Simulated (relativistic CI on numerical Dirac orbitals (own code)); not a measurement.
**Bk XCI: computed level list**

Computed by Dirac-Coulomb-Breit CI, KLI orbitals optimised for each configuration, a model potential for QED, unscaled Slater integrals (own radial code, finite nucleus).

Configuration list (outside the closed core 1s2): 2s²2p³, 2s2p⁴, 2p⁵, 2s²2p²3s, 2s²2p²3p, 2p⁴3s, 2s²2p²3d, 2p⁴3p, 2p⁴3d, 2s2p³3s, 2s2p³3p, 2s2p³3d, 2s²2p²4s, 2s²2p²4p, 2s²2p²4d, 2s²2p²4f, 2s²2p3s², 2s²2p3s3p, 2s²2p3s3d, 2s²2p²5s, 2s²2p3p², 2s²2p²5p, 2s²2p²5d, 2s²2p²5f, 2s²2p²5g, 2s²2p3p3d, 2s2p³4s, 2s2p²3s², 2s2p³4p, 2s²2p3d², 2s2p³4d, 2s2p³4f, 2s2p²3s3p, 2s2p²3s3d, 2s2p²3p², 2s2p²3p3d. Levels of other configurations are missing.

The lowest level is 2s²2p³ ²P°3/2, with 50 % of that term; Hund's rules for 2s²2p³ give ⁴S° with J = 3/2, of which the calculation keeps J, while another term leads.

```
No.  Configuration  Term    J   E (eV)    %  Next component (%)  Landé g
  1         2s²2p³   ²P°  3/2      0.0   50              28 ²D°    1.275
  2         2s²2p³   ⁴S°  3/2   5150.0   56              44 ²D°    1.410
  3         2s²2p³   ²D°  5/2   5169.5  100                        1.130
  4         2s²2p³   ²P°  1/2   5256.1  100                        0.570
  5          2s2p⁴    ⁴P  5/2   5700.6   68               32 ²D    1.402
  6          2s2p⁴    ²S  1/2   5860.9   66               23 ⁴P    1.922
  7          2s2p⁴    ²P  3/2   5862.7   54               34 ²D    1.143
  8         2s²2p³   ²P°  3/2  10430.1   50              28 ²D°    1.265
  9          2s2p⁴    ⁴P  3/2  10901.1   87                9 ²D    1.569
 10          2s2p⁴    ²D  5/2  10944.1   68               32 ⁴P    1.253
 11          2s2p⁴    ²P  1/2  11056.9   66               34 ⁴P    1.305
 12          2s2p⁴    ²D  3/2  11059.0   57               42 ²P    0.962
 13            2p⁵   ²P°  3/2  11667.0   99                        1.270
 14       2s²2p²3s    ⁴P  1/2  14874.0   45               33 ²S    1.965
 15       2s²2p²3p   ²P°  1/2  15040.8   48              37 ⁴D°    0.626
 16          2s2p⁴    ⁴P  1/2  16253.4   43               34 ²S    1.878
 17       2s²2p²3p   ²P°  3/2  16576.7   36              19 ⁴D°    1.307
 18       2s²2p²3d    ²D  3/2  16696.8   44               31 ⁴F    0.771
 19            2p⁵   ²P°  1/2  16870.4  100                        0.570
 20       2s²2p²3d    ²D  5/2  17054.7   38               18 ⁴D    1.175
 21       2s²2p²3s    ⁴P  3/2  20059.4   88               10 ²P    1.628
 22       2s²2p²3s    ²P  1/2  20074.2   67               33 ⁴P    1.270
 23       2s²2p²3s    ²D  5/2  20076.0   66               34 ⁴P    1.270
 24       2s²2p²3s    ²D  3/2  20087.6   64               35 ²P    0.913
 25       2s²2p²3p   ⁴P°  1/2  20221.3   50              28 ⁴D°    1.711
 26       2s²2p²3p   ⁴D°  3/2  20226.2   53              23 ²D°    1.094
 27       2s²2p²3p   ²F°  5/2  20236.0   51              30 ²D°    1.005
 28       2s²2p²3p   ²P°  3/2  20315.2   43              25 ²D°    1.269
 29        2s2p³3s   ⁴P°  5/2  20553.5   49              24 ⁶S°    1.544
 30        2s2p³3s   ²P°  3/2  20599.2   36              23 ⁴S°    1.375
 31        2s2p³3s   ²P°  1/2  20698.1   44              29 ⁴D°    0.814
 32        2s2p³3s   ²P°  3/2  20715.5   40              22 ⁴S°    1.349
 33        2s2p³3p    ²D  5/2  20732.0   27               21 ⁴P    1.279
 34        2s2p³3p    ⁴P  3/2  20734.8   30               19 ⁶P    1.603
 35        2s2p³3p    ²P  1/2  20863.7   37               29 ⁴P    1.256
 36        2s2p³3p    ²D  3/2  20864.7   36               20 ⁴F    0.943
 37       2s²2p²4s    ⁴P  1/2  21705.1   45               33 ²S    1.980
 38       2s²2p²3p   ⁴D°  5/2  21746.4   51              36 ⁴P°    1.389
 39       2s²2p²3p   ²P°  1/2  21751.1   37              29 ⁴P°    1.538
 40       2s²2p²3p   ²D°  3/2  21755.7   53              30 ²P°    1.068
 41       2s²2p²3p   ²F°  7/2  21758.9   66              34 ⁴D°    1.187
 42       2s²2p²4p   ²P°  1/2  21772.6   47              37 ⁴D°    0.644
 43       2s²2p²3p   ⁴S°  3/2  21795.3   35              28 ²D°    1.414
 44       2s²2p²3p   ²D°  5/2  21803.0   68              14 ²F°    1.145
 45       2s²2p²3p   ²P°  1/2  21841.4   86               8 ⁴D°    0.571
```

Energies count from the lowest computed level; ° marks odd parity.

The mean weight of the leading LS term, summed over parents, in these 45 levels is 57 %, and that of the leading jj configuration (from the same eigenvectors) 100 %, so jj coupling describes them better and the LS labels are nominal.

At this charge energies of transitions that change n are usually good to better than 1 %, and those within a shell (Δn = 0) to a few per cent.

LS names give the leading component of a level, which can be under half, so a name can repeat, a term be missing and a line seem to break the LS rules.

The calculation behind this took 2.4 s (wall time) on one thread (processor not recorded).
